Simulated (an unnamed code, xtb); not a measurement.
One start relaxed at several levels (xtb for GFN2-xTB, else the unnamed code in def2-TZVP; the unnamed code runs unrestricted): H9Si4 (intended: SMILES [SiH2][SiH]([SiH3])[SiH3]), torsions set: Si3-Si2-Si4-H11 = 60 deg, Si4-Si2-Si3-H8 = -60 deg.

```xyz
13

Si    -2.2684     0.5645     0.6976
Si    -0.3680    -0.2819    -0.2677
Si     1.1733    -1.4560     1.0401
Si     0.6688     1.3348    -1.5806
H     -3.4443    -0.2619     0.9912
H     -2.1412     1.4202     1.8824
H     -0.9321    -1.2850    -1.2099
H      2.2099    -2.1763     0.2941
H      0.4811    -2.4607     1.8563
H      1.8627    -0.5606     1.9750
H      1.6523     0.7606    -2.5023
H     -0.2781     2.0821    -2.4096
H      1.3840     2.3202    -0.7664
```
Charge 0, spin multiplicity 2.

Bonds are judged by distance (1.2 times the sum of covalent radii, 1.32 for bridging hydrogen, 1.5 where pieces are held stiffly; atoms across a flat four-ring of two O, N, S or halogen bridges, and doubly bridged s-block atoms, are not joined).

The multiplicity alone is fixed; the levels may sit in different spatial states.

```csv
level,first stationary point,lowering from it (kcal/mol),final structure,point group,Si–Si bonds (Å),Si–H bonds (Å),lowest mode (cm⁻¹),"rough cost (core-s, shared machine)"
GFN2-xTB,minimum,0.0,same bonds,C1,2.290 to 2.334,1.462 to 1.490,31,-
PBE,minimum,0.0,same bonds,C1,2.331 to 2.356,1.496 to 1.502,75,600
B3LYP (VWN5),minimum,0.0,same bonds,C1,[?],[?],77,1000
```

**Question.** Estimate the withheld B3LYP (VWN5) entries.

**Answer.** 
- B3LYP (VWN5), Si–Si bonds (Å): 2.338 to 2.360
- B3LYP (VWN5), Si–H bonds (Å): 1.484 to 1.489

GFN2-xTB: This xTB method has no spin polarisation; the multiplicity only sets the occupations.
PBE, B3LYP (VWN5): At the end point <S²> = 0.75.
